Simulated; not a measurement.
Results of a calculation; reference values are marked as such.
Hf+, 71 electrons, occupied as [Xe] 4f14 5d1 6s1.75 6p0.25 (fractional occupations, a model configuration). Level of theory: Dirac Kohn-Sham, XLYP, spin-unpolarised, spherical densities, finite nucleus; open shells fill j = l - 1/2 first; Fermi nuclear charge, rms radius 5.347 fm (a radial shooting solver on a logarithmic mesh with Libxc functionals).

Normalised radial functions P(r) = r R(r) (large component), r in bohr:

r,5d5/2,6p1/2
0.001118,0.0000,0.0017
0.001792,0.0000,0.0030
0.00285,0.0000,0.0052
0.004568,0.0002,0.0094
0.007324,0.0007,0.0173
0.01174,0.0025,0.0310
0.01867,0.0085,0.0511
0.02994,0.0263,0.0712
0.048,0.0703,0.0656
0.07695,0.1465,-0.0015
0.1224,0.1963,-0.0952
0.1962,0.0711,-0.0537
0.3146,-0.2230,0.1320
0.5043,-0.2437,0.0626
0.8021,0.2023,-0.2275
1.286,0.6459,-0.1562
2.061,0.6717,0.3088
3.305,0.3883,0.5757
5.256,0.1155,0.3677
8.427,0.0117,0.0793
13.51,0.0002,0.0036

5d5/2 (empty): eigenvalue -10.530 eV, 2 radial nodes at r = 0.222, 0.672 bohr, <r> = 2.20 bohr, 90 % of the charge inside 3.48 bohr. 6p1/2: eigenvalue -7.478 eV, 4 radial nodes at r = 0.0764, 0.226, 0.557, 1.54 bohr, <r> = 3.87 bohr, 90 % of the charge inside 5.71 bohr.

Timing: the run behind this took 0.19 s of wall time on one thread (processor not recorded).
